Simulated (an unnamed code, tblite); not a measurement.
Removing an electron: W(C5H4Me)2F2 (C12H14F2W). The state is a singlet with charge 0. Geometry: PBE0-D4/def2-SVP. The unnamed code, gas phase; energy differences of separate SCF runs; the oxidised species was run as a doublet alone.

```
atom    x (Å)    y (Å)    z (Å)
  W1  -0.0858   0.2932   0.3012
  C2   2.1590   0.7220  -0.5549
  C3   3.2680  -0.2626  -0.4561
  C4   1.1616   0.7626  -1.5759
  C5   0.2665   1.8440  -1.2537
  C6   0.6431   2.3995   0.0204
  C7   1.8158   1.6827   0.4160
  H8   4.0834   0.1228   0.1707
  H9   3.6657  -0.5058  -1.4514
 H10   2.8778  -1.1858   0.0038
 H11   1.1759   0.1817  -2.4962
 H12  -0.4784   2.2574  -1.9251
 H13   0.2348   3.2822   0.5071
 H14   2.3160   1.7886   1.3773
 C15  -1.8271  -1.4154   0.3881
 C16  -1.5481  -2.8461   0.6786
 C17  -2.0794  -0.4106   1.3424
 C18  -2.2201   0.8626   0.7057
 C19  -2.0466   0.6081  -0.7009
 C20  -1.7364  -0.7858  -0.8896
 H21  -1.8774  -3.4864  -0.1523
 H22  -2.0526  -3.1675   1.6004
 H23  -0.4599  -2.9709   0.8104
 H24  -2.0643  -0.5702   2.4194
 H25  -2.5523   1.7841   1.1781
 H26  -2.2513   1.3146  -1.4980
 H27  -1.6062  -1.3005  -1.8398
 F28   0.8980  -1.3917   0.6449
 F29   0.3203   0.3933   2.2294
```

In the def2 sets W takes a core potential; there is no spin–orbit coupling. The xTB rows come from tblite.

Problem. Estimate orbital energies and vertical ionisation energies at: GFN1-xTB; GFN2-xTB; PBE-D4/def2-SVP; PBE0-D4/def2-SVP.

Solution. 
```json
{"level": "GFN1-xTB", "−HOMO (eV)": "9.49", "vertical IE (eV)": "11.98", "−LUMO (eV)": "6.96", "HOMO–LUMO gap (eV)": "2.54"}
{"level": "GFN2-xTB", "−HOMO (eV)": "7.67", "vertical IE (eV)": "10.12", "−LUMO (eV)": "5.79", "HOMO–LUMO gap (eV)": "1.88"}
{"level": "PBE-D4/def2-SVP", "−HOMO (eV)": "3.80", "vertical IE (eV)": "6.26", "−LUMO (eV)": "1.47", "HOMO–LUMO gap (eV)": "2.32"}
{"level": "PBE0-D4/def2-SVP", "−HOMO (eV)": "4.91", "vertical IE (eV)": "6.37", "−LUMO (eV)": "0.56", "HOMO–LUMO gap (eV)": "4.35"}
```

 Raw xTB energy differences between charge states are shifted by several eV; the methods need an empirical correction for them.

Wall times with 29 atoms in the input: PBE-D4/def2-SVP single point in the unnamed code (2 runs), 3.1 to 5.5 s each on 6 threads; PBE0-D4/def2-SVP single point in the unnamed code (2 runs), 6 to 16 s each on 6 threads. They ran on Intel Xeon 6975P-C. The hosts were shared with other jobs. The unnamed code was a development build.
